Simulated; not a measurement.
Calculated with an electronic-structure code (gas phase, PBE0-D4/def2-TZVP geometries, no zero-point term in ΔE). CCSD(T)/CBS adds triple-zeta CCSD(T) − MP2 to the extrapolated MP2 energy (def2 sets, frozen cores). DFT in def2-TZVPP. Elements past krypton have def2 core potentials. For Mg, Sn outer-core shells are correlated without core-valence functions, which leaves a few kJ/mol of doubt a bond. One conformer a species, not always the lowest.

`C[S][Mg][SH]` + `C[N](C)[Sn][F]` → `C[N](C)[Mg][SH]` + `C[S][Sn][F]`  (redistribution)

| level | ΔE (kJ/mol) |
| --- | --- |
| PBE0-D4 | 22.7 |
| PBE | 20.0 |
| CCSD(T)/def2-TZVPP | 27.6 |
| HF/def2-QZVPP | 25.9 |

(1) What does CCSD(T)/CBS give? (Best estimate.)

Largest T1 diagnostic among the species: 0.017.

## Answers

(1) Computed: +26.3 kJ/mol. The listed levels differ from it by -3.6, -6.3, 1.3, -0.4 kJ/mol.

CCSD(T)/CBS has its own doubt, a few kJ/mol and more with outer-core shells, so smaller differences from it don't rank the levels.

Wall times of runs on species here: CCSD(T)/def2-TZVPP single point (4 runs), 2.7 s to 6.3 min each. They ran on 2 to 4 threads of AMD EPYC 7R13 or Arm Neoverse V1 (where recorded), plus one NVIDIA H100 GPU for one of the runs. Some shared hosts and GPUs; development build.
